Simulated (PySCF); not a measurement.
**Static response to an electric field**

Compound: C2H10OSi4.
Geometry (GFN2-xTB, Å), atoms numbered from 1 in this order:
```xyz
17
C2H10OSi4 angstrom
C      2.7840    0.2881    0.9594
C      1.6642    0.0694    0.5730
Si    -0.0786   -0.2286   -0.0281
Si     0.0120   -2.2716   -1.1456
Si    -1.3432   -0.2742    1.9394
Si    -0.5314    1.5980   -1.4072
O     -0.2417    2.9770   -0.5878
H      3.7651    0.4634    1.3001
H      0.4202   -3.3726   -0.2719
H     -1.3143   -2.6207   -1.6658
H      0.9261   -2.2795   -2.2893
H     -0.9730   -1.3810    2.8257
H     -1.2448    0.9510    2.7365
H     -2.7648   -0.4512    1.6218
H      0.2519    1.6044   -2.6503
H     -1.9421    1.7842   -1.7322
H      0.6035    3.1559   -0.1877
```

Level: wB97X-D/def2-SVPD (PySCF), static field, nuclei fixed, core orbitals frozen in the response. The polarisability tensor in these axes (au):

```
x   143.61   1.73   0.78
y     1.73 141.97   1.67
z     0.78   1.67 141.57
```

Task: What are the eigenvalues, a third of the trace, and Δα (Δα² = ½Σ(αi − αj)² over the three pairs)?

Result: Principal values 139.97, 141.81 and 145.37 au; mean 142.39 au = 21.10 Å³ = 23.48 × 10⁻⁴⁰ C²·m²/J; Δα = 4.76 au (3 % of the mean).

Task: What is the dipole moment, and where does it point?

Result: (1.38, -0.26, 0.22) D, 1.42 D in size, pointing from the negative to the positive side. Measured along this direction, the outermost atoms are H16 at the negative end and H8 at the positive end.

Task: Sum over states: ᾱ = Σ f/ω², ω in Eh. What share falls to these 8 lowest TDDFT singlets (eV, f)? 5.79, 0.0110; 5.91, 0.0050; 6.10, 0.0254; 6.25, 0.0200; 6.31, 0.0323; 6.41, 0.0464; 6.63, 0.0361; 6.83, 0.0729.

Result: They add up to 4.43 au, 3.1 % of the 142.39 au; the largest single term is 1.16 au, from the state at 6.83 eV. Terms in order: 0.24, 0.11, 0.51, 0.38, 0.60, 0.84, 0.61, 1.16 au. Higher excitations give the rest. The strengths listed sum to 0.249.

Task: Molar refractivity from α?

Result: Lorentz–Lorenz: R = (4π/3)N_A α = 2.5225 cm³/(mol·Å³) × 21.10 Å³ = 53.2 cm³/mol, in the limit of long wavelengths.

Task: What would n − 1 = 2πNα be for an ideal gas of these molecules at 400 K and 1 atm, electronic part alone?

Result: N = p/kT = 1.8347 × 10¹⁹ cm⁻³, so n − 1 = 2π × N × 21.10 × 10⁻²⁴ cm³ = 2432 × 10⁻⁶ at long wavelengths, for an ideal gas.

Task: In a dilute gas of rigid molecules at 273 K, how does the orientational term μ²/3kT compare with the electronic polarisability?

Result: In Gaussian units μ²/3kT = 17.94 Å³ against 21.10 Å³, a ratio of 0.85; the Debye molar polarisation (4π/3)N_A(α + μ²/3kT) is 98.5 cm³/mol, leaving out the vibrational part.

Task: Give the eigenvalues of the traceless quadrupole moment Θ = ½Σq(3rr − r²1), origin at the centre of nuclear charge.

Result: -9.36, -2.64, 12.01 D·Å. The values depend on the origin, since the dipole doesn't vanish. The electronic extent ⟨r²⟩ about the same centre is 1930 bohr², a root-mean-square distance of 2.51 Å for the 86 electrons.

Isolated species at its GFN2-xTB geometry (one conformer only).

Note: wB97X-D ran without an empirical dispersion term, which enters the total energy and its gradient alone.

The TDDFT wB97X-D/def2-SVPD run behind this (17 atoms in its input) took 2.2 min of wall time on one thread of Arm Neoverse N1, with a peak memory of 1 GiB. The host was shared, so the time is rough.
